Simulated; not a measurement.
trans-Mn(OH)2(acac)2 (C₁₀H₁₆MnO₆), relaxed as a quartet with UKS PBE-D4/def2-SVP, starting from the GFN2-xTB geometry. Force threshold 0.03 eV/Å.

Start:

```xyz
33

Mn    0.008    0.064    0.049
O     0.242   -1.289    1.256
H     0.277   -2.227    1.054
O    -0.222    1.445   -1.127
H    -0.387    1.365   -2.070
O     1.425    1.017    0.865
C     1.401    1.828    1.830
C     2.721    2.418    2.272
C     0.240    2.203    2.516
C    -1.019    1.695    2.171
C    -2.221    2.147    2.969
O    -1.221    0.877    1.234
H     2.638    3.496    2.382
H     3.002    1.994    3.235
H     3.489    2.177    1.542
H     0.316    2.902    3.333
H    -2.289    3.233    2.961
H    -2.122    1.817    4.001
H    -3.122    1.720    2.539
O    -1.426   -0.931   -0.826
C    -1.399   -1.751   -1.787
C    -2.719   -2.342   -2.229
C    -0.235   -2.146   -2.457
C     1.028   -1.649   -2.113
C     2.228   -2.139   -2.891
O     1.239   -0.813   -1.190
H    -2.861   -2.191   -3.296
H    -2.727   -3.412   -2.031
H    -3.528   -1.869   -1.680
H    -0.313   -2.856   -3.264
H     2.311   -3.221   -2.807
H     3.128   -1.674   -2.499
H     2.117   -1.887   -3.943
```

```csv
step,energy (eV),largest force component (eV/Å),SCF passes
1,-54184.3338,1.159,42
2,-54184.5729,0.457,28
3,-54184.6471,0.446,30
4,-54184.6619,0.209,28
5,-54184.6920,0.215,34
6,-54184.7320,0.246,34
7 (rejected),-54184.7288,0.733,31
8,-54184.7506,0.124,30
9,-54184.7644,0.073,30
10,-54184.7721,0.314,30
11,-54184.7766,0.165,28
13 (rejected),-54184.7811,0.529,32
15 (rejected),-54184.7915,0.302,28
17,-54184.8047,0.112,26
19,-54184.8102,0.159,27
21,-54184.8126,0.178,35
23 (rejected),-54184.8150,0.394,30
25 (rejected),-54184.8259,0.176,26
27,-54184.8309,0.019,26
29,-54184.8330,0.213,26
31,-54184.8354,0.077,27
33,-54184.8378,0.054,27
35,-54184.8392,0.066,27
37,-54184.8400,0.044,28
38,-54184.8402,0.023,29
```

Force components are those of the run's own axes.

End:

```xyz
33

Mn    0.0670   -0.3430    0.3599
O     0.2625   -1.6709    1.6018
H     0.5589   -2.4864    1.1500
O    -0.1151    1.0114   -0.8790
H    -1.0519    1.0698   -1.1520
O     1.5341    0.6530    1.1115
C     1.4176    1.7664    1.7292
C     2.7179    2.4943    1.9685
C     0.2010    2.3068    2.2016
C    -1.0336    1.6346    2.1075
C    -2.2644    2.2016    2.7729
O    -1.2204    0.5185    1.5040
H     2.5907    3.3960    2.5943
H     3.4434    1.8064    2.4468
H     3.1496    2.7859    0.9889
H     0.2335    3.2588    2.7464
H    -2.0668    3.1639    3.2787
H    -2.6505    1.4698    3.5115
H    -3.0616    2.3388    2.0141
O    -1.4118   -1.2757   -0.5042
C    -1.3827   -1.7559   -1.6930
C    -2.7220   -2.2040   -2.2272
C    -0.2167   -1.9089   -2.4729
C     1.0827   -1.6798   -1.9706
C     2.2927   -1.9728   -2.8219
O     1.3437   -1.2466   -0.7933
H    -2.6552   -2.6153   -3.2506
H    -3.1478   -2.9714   -1.5489
H    -3.4276   -1.3482   -2.2171
H    -0.3177   -2.3226   -3.4844
H     2.0425   -2.5295   -3.7439
H     3.0398   -2.5372   -2.2286
H     2.7682   -1.0079   -3.0999
```

By distances, no bond broke or formed. The bond that changes most is Mn1–O12, from 1.89 to 1.93 Å (atoms count from 1).

The force fell under the threshold at step 12, but the optimiser went on and released 0.052 eV more. No frequencies were taken in this run, so the end may be a saddle point.

Run time 2.4 min (8 threads of Intel Xeon 6975P-C on a shared host).
